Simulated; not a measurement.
`C[O][ZnH]` + `NCF` → `FC[NH][ZnH]` + CH₃OH  (ligand exchange at a Zn–O bond)

Program: an electronic-structure code. Geometries: PBE0-D4/def2-TZVP. ΔE: electronic, gas phase. CBS: MP2 limit from def2 TZ/QZ plus the TZ coupled-cluster correction, frozen cores. This one scheme is used for every species. DFT in def2-TZVPP. Scalar relativity is left out up to krypton. Each species was taken in one conformer, which may not be the lowest.

```json
{"level": "PBE0-D4", "ΔE (eV)": "0.20"}
{"level": "PBE", "ΔE (eV)": "0.22"}
{"level": "MP2/def2-TZVPP", "ΔE (eV)": "0.18"}
{"level": "CCSD/def2-TZVPP", "ΔE (eV)": "0.20"}
{"level": "CCSD(T)/def2-TZVPP", "ΔE (eV)": "0.19"}
{"level": "HF/def2-QZVPP", "ΔE (eV)": "0.29"}
{"level": "SCS-MP2/def2-QZVPP", "ΔE (eV)": "0.21"}
{"level": "MP2/CBS(def2)", "ΔE (eV)": "0.19"}
```

Question: What does CCSD(T)/CBS give? (Best estimate.)

Answer: The calculation gave: +0.20 eV. The listed levels differ from it by 0.00, 0.02, -0.02, 0.00, -0.01, 0.09, 0.01, -0.01 eV.

Largest T1 diagnostic among the species: 0.017.

In def2-TZVPP, CCSD(T) changes the Hartree–Fock value by −0.09 eV (the triples alone add −0.01 eV) and MP2 changes it by −0.10 eV.

CCSD(T)/CBS has its own doubt, a few kJ/mol, so smaller differences from it don't rank the levels.

Wall-clock times of runs on species here (6 to 8 atoms): PBE0-D4/def2-TZVPP single point (4 runs), 1.1 to 2 s each on 2 to 4 threads; CCSD(T)/def2-QZVPP single point, 87 s on 2 threads. They ran on various AMD EPYC, Arm Neoverse and Intel Xeon processors (where recorded). Some hosts were shared, so the times are rough. The program was a development build.
